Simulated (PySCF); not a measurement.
Cu(NCMe)Me, C₃H₆CuN (singlet state).
Geometry (PBE0-D3(BJ)/def2-SVP, Å), atoms numbered from 1 in this order:
```
atom  x, y, z in Å
Cu1    0.0194   -0.0011   -1.3687
N2     0.0213   -0.0019    0.5096
C3     0.0130   -0.0059    1.6651
C4     0.0011   -0.0122    3.1124
H5    -0.5551    0.8593    3.4873
H6     1.0301    0.0261    3.4979
H7    -0.4853   -0.9276    3.4796
C8     0.0140   -0.0042   -3.2799
H9    -1.0121   -0.0166   -3.6888
H10    0.5347   -0.8888   -3.6885
H11    0.5169    0.8874   -3.6953
```

The closed-shell ground state was solved at several levels (PySCF, density fitting, gas phase, non-relativistic).

| level | basis functions | total energy (Eh) | HOMO (eV) | LUMO (eV) | gap (eV) | dipole (D) |
| --- | --- | --- | --- | --- | --- | --- |
| PBE0/pcSseg-1 (pcSseg-2 on Cu) | 171 | -1812.7666 | -5.39 | -0.48 | 4.91 | 8.82 |
| B3LYP/def2-SVPD | 162 | -1812.9075 | -5.23 | -0.89 | 4.34 | 8.81 |
| PBE/pcJ-1 (pcSseg-1 on Cu) | 213 | -1812.5869 | -4.37 | -1.39 | 2.98 | 7.84 |
| B3LYP/pcSseg-1 (pcSseg-2 on Cu) | 171 | -1813.2913 | -5.26 | -0.72 | 4.54 | 8.63 |

(1) Estimate the row for PBE/pcSseg-1 (pcSseg-2 on Cu), a basis of 171 functions; the other rows only guide the guess.

(2) Over all these levels, which gives the widest orbital gap and which the narrowest?

(3) In the pcSseg-1 (pcSseg-2 on Cu) basis, how does the gap go with the fixed share of exact exchange?

(4) How far do the dipole and the HOMO energy spread over the levels?

Answers

(1) Total energy -1812.7747 Eh, HOMO -4.44 eV, LUMO -1.42 eV, gap 3.02 eV, dipole 7.86 D.

(2) PBE0/pcSseg-1 (pcSseg-2 on Cu) (global hybrid, 25 % exact exchange) has the widest, 4.91 eV, and PBE/pcJ-1 (pcSseg-1 on Cu) (GGA) the narrowest, 2.98 eV. Functional and basis both differ between the two, so the spread mixes both effects.

(3) PBE (0 %) 3.02 eV; B3LYP (20 %) 4.54 eV; PBE0 (25 %) 4.91 eV. Each rise in the share widens the gap here.

(4) The dipole runs from 7.84 to 8.82 D (mean 8.39 D) and the HOMO from -5.39 to -4.37 eV.

Wall time of the runs with 11 atoms in the input: B3LYP/pcSseg-1 Cu:pcSseg-2 NMR shielding, 21 s; PBE/pcSseg-1 Cu:pcSseg-2 NMR shielding, 28 s; PBE0/pcSseg-1 Cu:pcSseg-2 NMR shielding, 29 s; PBE/pcJ-1 Cu:pcSseg-1 indirect spin-spin coupling, 30 s; TDDFT B3LYP/def2-SVPD, 35 s. They ran on one thread of Arm Neoverse V2. Each time covers all that its run computed. The hosts were shared with other jobs, which can slow a run.
